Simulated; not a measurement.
Reaction (formal exchange of groups at a B–Si bond): `C[SiH2]BO` + `FCCl` → `OBC(F)Cl` + `C[SiH3]`

Computed with an electronic-structure code on PBE0-D4/def2-TZVP structures; ΔE is electronic, products minus reactants. CBS: MP2 limit from def2 TZ/QZ plus the TZ coupled-cluster correction, frozen cores. This one scheme is used for every species. Functionals use def2-TZVPP. One conformer a species, not always the lowest.

`C[SiH2]BO`:

Z-matrix (Å, degrees):
```
C
Si 1 1.877
H 1 1.092 2 110.6
H 1 1.092 2 110.5 3 119.2
H 1 1.092 2 111.4 3 -120.4
B 2 2.027 1 113.8 3 -59.9
H 2 1.495 1 110.0 3 62.1
H 2 1.495 1 110.0 3 178.3
O 6 1.354 2 118.7 1 -0.7
H 6 1.207 2 122.5 1 179.4
H 9 0.962 6 113.7 2 -179.9
```

`FCCl`:

```xyz
5

F    -0.722   -0.739    0.881
C    -0.099   -0.027   -0.088
Cl    1.415    0.651    0.519
H    -0.737    0.803   -0.391
H     0.143   -0.687   -0.920
```

`OBC(F)Cl`:

Z-matrix (Å, degrees):
```
C
B 1 1.589
Cl 1 1.786 2 105.0
F 1 1.375 2 111.4 3 -117.8
H 1 1.091 2 116.9 3 117.5
O 2 1.340 1 119.4 3 108.3
H 2 1.193 1 121.0 3 -70.8
H 6 0.965 2 112.7 1 1.7
```

`C[SiH3]`:

Cartesian coordinates in Å:
```
C 0.539 -0.797 0.220
Si -0.482 0.714 -0.197
H 1.579 -0.522 0.411
H 0.524 -1.515 -0.603
H 0.150 -1.295 1.111
H -0.458 1.691 0.925
H -1.899 0.336 -0.454
H 0.048 1.388 -1.413
```

```csv
level,ΔE (kJ/mol),difference from CCSD(T)/CBS
PBE0-D4,-31.2,4.3
r2SCAN0-D4,-36.9,-1.4
PBE-QIDH,-34.7,0.8
r2SCANh,-37.5,-2.0
r2SCAN0,-36.9,-1.4
BHLYP,-38.0,-2.5
RPA@PBE/def2-TZVPP,-35.5,0.0
CCSD/def2-SVP,-44.1,-8.6
CCSD(T)/def2-SVP,-44.7,-9.2
HF/CBS(def2),-36.7,-1.2
CCSD(T)/CBS,-35.5,0
```

Largest T1 diagnostic among the species: 0.013.

Leaving LDA and LC-ωPBE aside and taking each functional with its dispersion term where it has one, the values, not all of them listed here, spread over 9.6 kJ/mol, from ωB97M-V to PBE-D4. LDA lies −9.3 kJ/mol from PBE without D4. At CCSD(T), def2-SVP lies −9.2 kJ/mol from the extrapolated value and def2-TZVPP −0.5 kJ/mol. From BLYP to BHLYP (50 % exact exchange), in def2-TZVPP and without D4, ΔE moves by −3.3 kJ/mol.

CCSD(T)/CBS has its own doubt, a few kJ/mol and more with outer-core shells, so smaller differences from it don't rank the levels.

Wall-clock times of runs on species here (5 to 11 atoms): PBE-D4/def2-TZVPP single point (4 runs), 0.7 to 3.5 s each; PBE0-D4/def2-TZVPP single point (4 runs), 0.6 to 3.7 s each; r2SCAN0-D4/def2-TZVPP single point (4 runs), 1.2 to 6 s each; B97M-V/def2-TZVPP single point (4 runs), 2.2 to 13 s each; PBE0-D4/def2-TZVP relaxation (3 runs), 2.9 to 39 s each; PBE0-D4/def2-TZVP vibrational analysis (4 runs), 9.5 s to 2.9 min each. They ran on 2 to 4 threads of Arm Neoverse V1 or Arm Neoverse V2. The hosts were shared with other jobs. The program was a development build.
